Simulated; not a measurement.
A set of 12 reactions (redistribution), with CCSD(T)/CBS values in kJ/mol:

```csv
reaction,ΔE
`C[SiH](C)[AlH2]` + `C[B](C)[GeH3]` → `C[B]([AlH2])[GeH3]` + `C[SiH](C)C`,24.1
`OC[SiH](O)[SiH3]` + `C=[C]([GeH3])[SeH]` → `O[SiH]([SiH3])[GeH3]` + `C=C([SeH])CO`,-16.4
`C[SiH2]B(O)O` + `OCO[SiH2]F` → `C[SiH2]O[SiH2]F` + `OCB(O)O`,-208.2
`C[SiH]([SiH3])[SeH]` + `[F][InH][SH]` → `C[SiH](S)[SeH]` + `[F][InH][SiH3]`,-1.2
`CCBBO` + `FCN[SiH3]` → `CCBN[SiH3]` + `OBCF`,-197.2
`[O]=[Nb]([OH])([F])[Cl]` + `[F][In]([Cl])[SeH]` → `[O]=[Nb]([OH])([F])[F]` + `[Cl][In]([Cl])[SeH]`,-62.6
`C[SiH2]N[SiH](O)O` + `NB(F)[SiH2]Cl` → `C[SiH2]B(N)F` + `O[SiH](O)N[SiH2]Cl`,-6.0
`C#C[Si](C)(C)Cl` + `N#C[SiH2]P` → `C[Si](C)(P)Cl` + `C#C[SiH2]C#N`,6.5
`C[Si](C)(C)[Al]([F])[F]` + `[F][Al]([Cl])[Br]` → `[F][Al]([F])[Br]` + `C[Si](C)(C)[Al]([F])[Cl]`,0.6
`CO[SiH2]CS` + `N[SiH2]F` → `CO[SiH2]N` + `F[SiH2]CS`,7.3
`OB(O)S` + `CSS[SiH3]` → `CSSB(O)O` + `[SiH3]S`,-10.8
`[OH][SnH2][SiH2]Cl` + `CO[CH2][GaH2]` → `C[O][SnH2][OH]` + `Cl[SiH2][CH2][GaH2]`,-138.8
```

Gas-phase electronic energies from the program, PBE0-D4/def2-TZVP geometries. CCSD(T)/CBS is the MP2 limit (def2-TZVPP, def2-QZVPP) plus CCSD(T) − MP2 in def2-TZVPP, frozen cores. This one scheme is used for every species. Functionals use def2-TZVPP. B3LYP here is the variant with VWN-RPA as its local correlation; programs differ in this. Elements past krypton have def2 core potentials. For Br, Ga, Ge, In, Nb, Se, Sn outer-core shells are correlated without core-valence functions, which leaves a few kJ/mol of doubt a bond. Scalar relativity is left out up to krypton. Each species was taken in one conformer, which may not be the lowest. Close contacts that the SMILES don't draw, and that count in the energies: Ga···Cl 2.78 Å in `Cl[SiH2][CH2][GaH2]`.

Q: Give the mean, mean absolute and largest difference (level minus CCSD(T)/CBS, kJ/mol) for: PBE-D4, B3LYP-D4, B2PLYP, PBE, r2SCAN, PBE0, B3LYP, HF/def2-TZVPP, CCSD/def2-TZVPP, CCSD(T)/def2-TZVPP, HF/def2-QZVPP, HF/CBS(def2), MP2/CBS(def2), CCSD/CBS(def2). (An estimate is asked.)

A: Computed: 
| level | mean | mean absolute | largest |
| --- | --- | --- | --- |
| PBE-D4 | 5.0 | 7.1 | 30.2 |
| B3LYP-D4 | 1.7 | 3.3 | 17.0 |
| B2PLYP | 1.0 | 1.8 | 10.9 |
| PBE | 5.5 | 7.6 | 30.2 |
| r2SCAN | 1.2 | 3.2 | 10.0 |
| PBE0 | 3.1 | 6.1 | 20.6 |
| B3LYP | 2.5 | 4.4 | 24.0 |
| HF/def2-TZVPP | -0.7 | 6.0 | 17.7 |
| CCSD/def2-TZVPP | 0.3 | 1.7 | 7.6 |
| CCSD(T)/def2-TZVPP | 0.8 | 1.8 | 5.2 |
| HF/def2-QZVPP | -0.8 | 5.8 | -19.2 |
| HF/CBS(def2) | -0.8 | 5.7 | -19.5 |
| MP2/CBS(def2) | -1.9 | 3.4 | -10.8 |
| CCSD/CBS(def2) | -0.5 | 1.5 | -5.2 |

The largest T1 diagnostic in the set is 0.022, for `[O]=[Nb]([OH])([F])[F]` (customary mark 0.02).

CCSD(T)/CBS is a level of theory with its own doubt, and the functionals carry their triple-zeta basis error, so these figures describe this set and don't rank the functionals.

Wall times of runs on species here (4 to 16 atoms): PBE-D4/def2-TZVPP single point (48 runs), 1.5 to 14 s each on 2 to 4 threads, plus one NVIDIA H100 GPU for 5 of the runs; PBE0-D4/def2-TZVPP single point (48 runs), 1.8 to 13 s each on 2 to 4 threads, plus one NVIDIA H100 GPU for 5 of the runs; CCSD(T)/def2-QZVPP single point (2 runs), 14 to 20 s each on one NVIDIA H100 GPU, with 2 threads; MP2/def2-QZVPP single point (46 runs), 3.7 s to 1.9 min each on 2 to 4 threads, plus one NVIDIA H100 GPU for 6 of the runs; CCSD(T)/def2-TZVPP single point (48 runs), 4.1 s to 6.5 min each on 2 to 4 threads, plus one NVIDIA H100 GPU for 9 of the runs; PBE0-D4/def2-TZVP vibrational analysis (29 runs), 28 s to 4.7 min each on 2 to 4 threads, plus one NVIDIA H100 GPU for 3 of the runs. They ran on various AMD EPYC, Arm Neoverse and Intel Xeon processors (where recorded). Some hosts and some GPUs were shared, so the times are rough. The program was a development build.
